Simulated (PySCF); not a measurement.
C3H9O2Si, charge -1, singlet, geometry from GFN2-xTB (a state made from the parent by changing its charge). Base run: M062X/6-31G in PySCF.

Here is a job for PySCF.
```python
from pyscf import gto, scf, dft, solvent

mol = gto.Mole()
mol.atom = '''
    C     2.46674760    0.31873868    0.59078865
    C     1.60147830    0.33534702   -0.67020934
    O     0.33807721    0.81035588   -0.43568798
    Si   -0.75869837   -0.26073579    0.29460929
    C    -2.40943932    0.59993984   -0.11717108
    O    -0.59923613   -1.73797209   -0.10421824
    H     2.01193670   -0.36220782    1.30322589
    H     3.47945182   -0.01196564    0.36119487
    H     2.50263823    1.31371465    1.03106954
    H     1.55412934   -0.69049567   -1.06463269
    H     2.07854770    0.97850098   -1.43220629
    H    -0.58170911    0.04853058    1.75666313
    H    -3.19492001    0.11622590    0.45999532
    H    -2.66903188    0.49613312   -1.16747081
    H    -2.42271396    1.65864162    0.12643160
'''
mol.basis = '6-31g'
mol.charge = -1
mol.verbose = 4
mol.build()

mf = dft.RKS(mol)
mf.xc = 'm062x'
mf.kernel()
```

The base run was repeated with changes; each row names its change, and settings that it needs were set with it.

| change | ΔE vs base (kcal/mol) | HOMO-LUMO gap (eV) |
|---|---|---|
| base | 0.000 | 10.12 |
| model = IEF-PCM; solvent = dimethylsulfoxide | -63.8 | 10.73 |
| model = C-PCM; solvent = water | -64.6 | 10.73 |
| model = SS(V)PE; solvent = water | -59.86 | 10.74 |
| model = IEF-PCM; solvent = water; vdw_scale = 1.1 | -70.1 | 10.84 |
| model = IEF-PCM; solvent = water; lebedev_order = 11 | -63.2 | 10.74 |
| model = IEF-PCM; solvent = dichloromethane | -57.18 | 10.71 |
| model = IEF-PCM; solvent = methanol | -63.2 | 10.73 |
| model = IEF-PCM; solvent = water; vdw_scale = 1.0 | -76.1 | 10.97 |
| model = IEF-PCM; solvent = toluene | -35.90 | 10.57 |
| model = ddCOSMO; solvent = water | -61.27 | 10.71 |
| model = COSMO; solvent = water | -64.1 | 10.73 |

The base is the gas phase, so ΔE is the electrostatic part of solvation at a fixed geometry, without cavity and dispersion terms.

The gas-phase anion may not be bound at this level, which the solvent then changes.
